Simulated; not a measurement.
Reactions of C$_{2}$H$_{8}$BGeN (`[BH2][GeH2][C](C)=N`).

Computed with an electronic-structure code on PBE0-D4/def2-TZVP structures; ΔE is electronic, products minus reactants. CCSD(T)/CBS is the MP2 limit (def2-TZVPP, def2-QZVPP) plus CCSD(T) − MP2 in def2-TZVPP, frozen cores. This one scheme is used for every species. For Ge, Se outer-core shells are correlated without core-valence functions, which leaves a few kJ/mol of doubt a bond. Scalar relativity is left out up to krypton. Each species was taken in one conformer, which may not be the lowest.

**Question.** Order these by ΔE at CCSD(T)/CBS, lowest first. (Best estimate.)
A. `[BH2][GeH2][C](C)=N` + PH₃ → `[BH2][GeH2][PH2]` + `CC=N`
B. `[BH2][GeH2][C](C)=N` + `O[SiH2]F` → `[BH2][GeH2][O][SiH2]F` + `CC=N`
C. `[BH2][GeH2][C](C)=N` + `B[SiH2]O` → `BO[SiH2]B` + `C[C](=N)[GeH3]`
D. `[BH2][GeH2][C](C)=N` + H–F → `[BH2][GeH2][F]` + `CC=N`
E. `[BH2][GeH2][C](C)=N` + `C[SeH]` → `B[Se]C` + `C[C](=N)[GeH3]`
F. `[BH2][GeH2][C](C)=N` + `CCCO` → `BOCCC` + `C[C](=N)[GeH3]`

**Answer.** F (-1.66 eV), C (-1.55 eV), E (-1.15 eV), D (-0.66 eV), B (-0.51 eV), A (-0.42 eV).

Largest T1 diagnostic: 0.014, for `[BH2][GeH2][C](C)=N`.

Wall times of runs on species here: PBE0-D4/def2-TZVP vibrational analysis (11 runs), 1.2 s to 3.3 min each. They ran on 2 threads of various Arm Neoverse and Intel Xeon processors (where recorded). Some shared hosts; development build.
